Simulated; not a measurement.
The gradient vanishes at this geometry of MnH4 (point group D2d).

```xyz
5

Mn     0.0000     0.0000    -0.0001
H      0.9835     0.0173     1.2836
H      1.5620     0.0111     0.4188
H     -1.2750     0.5058    -0.8565
H     -1.2705    -0.5343    -0.8459
```
Charge 0, spin multiplicity 4.

**Question.** Minimum or saddle, according to PBE/def2-TZVP, unrestricted?

**Answer.** Minimum. Harmonic wavenumbers (cm⁻¹): 438, 438, 630, 934, 1004, 1773, 1773, 1790, 1867. Only multiplicities 2 and 4 were tried, not the sextet, so this quartet minimum need not be the ground state. <S²> is 3.86 against 3.75 for a pure state.
